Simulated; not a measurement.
Program: an electronic-structure code. Geometries: PBE0-D4/def2-TZVP. ΔE: electronic, gas phase. CCSD(T)/CBS is the MP2 limit (def2-TZVPP, def2-QZVPP) plus CCSD(T) − MP2 in def2-TZVPP, frozen cores. This one scheme is used for every species. Functionals use def2-TZVPP. B3LYP here is the variant with VWN-RPA as its local correlation; programs differ in this. HSE06 is defined as in plane-wave codes. For Ga, Se outer-core shells are correlated without core-valence functions, which leaves a few kJ/mol of doubt a bond. Scalar relativity is left out up to krypton. Each species was taken in one conformer, which may not be the lowest.

Reaction (formal exchange of groups at the Se–Ga bond): `[CH3][GaH][SeH]` + `C#CN` → `NC#C[SeH]` + `[CH3][GaH2]`

`[CH3][GaH][SeH]`:

```xyz
8

C    -0.526    0.346   -0.996
Ga   -0.216   -0.726    0.616
Se    1.583   -0.233    2.014
H    -0.743   -0.301   -1.848
H     0.331    0.975   -1.234
H    -1.396    0.990   -0.841
H    -1.083   -1.931    1.111
H     2.050    0.881    1.179
```

`C#CN`:

```xyz
6

C    -0.304   -1.326   -0.489
C     0.008   -0.248   -0.059
N     0.414    0.930    0.445
H    -0.584   -2.277   -0.872
H     0.602    1.645   -0.241
H    -0.136    1.276    1.216
```

`NC#C[SeH]`:

Cartesian coordinates in Å:
```
N 0.252 0.614 -1.573
C -0.020 0.098 -0.377
C -0.206 -0.341 0.736
Se -0.700 -1.098 2.303
H 0.535 -0.022 -2.302
H -0.315 1.384 -1.889
H 0.453 -0.634 3.101
```

`[CH3][GaH2]`:

Cartesian coordinates in Å:
```
C -0.414 -0.744 -0.306
Ga 0.491 0.882 0.328
H -1.012 -1.158 0.514
H -1.087 -0.547 -1.141
H 0.305 -1.513 -0.595
H 1.791 0.769 1.210
H -0.075 2.311 -0.010
```

```csv
level,ΔE (kcal/mol)
BLYP-D4,35.6
B3LYP-D4,36.7
HSE06-D4,36.5
revPBE,34.9
r2SCAN,37.0
PBE0,36.3
CCSD(T)/def2-SVP,37.4
HF/CBS(def2),38.7
```

(1) What does CCSD(T)/CBS give? (Best estimate.)

Largest T1 diagnostic among the species: 0.012.

Answers

(1) The calculation gave: +39.4 kcal/mol. The listed levels differ from it by -3.8, -2.7, -2.9, -4.5, -2.4, -3.1, -2.0, -0.7 kcal/mol.

At CCSD(T), def2-SVP lies −1.9 kcal/mol from the extrapolated value and def2-TZVPP −1.6 kcal/mol. From PBE to PBE0 (25 % exact exchange), in def2-TZVPP and without D4, ΔE moves by +1.2 kcal/mol. In def2-TZVPP, CCSD(T) changes the Hartree–Fock value by −1.3 kcal/mol (the triples alone add −0.2 kcal/mol) and MP2 changes it by −1.2 kcal/mol.

CCSD(T)/CBS has its own doubt, a few kJ/mol and more with outer-core shells, so smaller differences from it don't rank the levels.

Wall times of runs on species here (6 to 8 atoms): HSE06-D4/def2-TZVPP single point, 0.6 s on 2 threads; PBE0-D4/def2-TZVPP single point (4 runs), 0.6 to 4.4 s each on 2 to 4 threads; B3LYP-D4/def2-TZVPP single point (4 runs), 0.75 to 3.4 s each on 2 to 4 threads; MP2/def2-QZVPP single point (3 runs), 8.5 to 15 s each on 2 to 4 threads; CCSD(T)/def2-TZVPP single point (4 runs), 3.3 to 66 s each on 2 to 4 threads; CCSD(T)/def2-QZVPP single point, 2.9 min on 2 threads. They ran on AMD EPYC 7B13 or Intel Xeon 6975P-C (where recorded). Some hosts were shared with other jobs. The program was a development build.
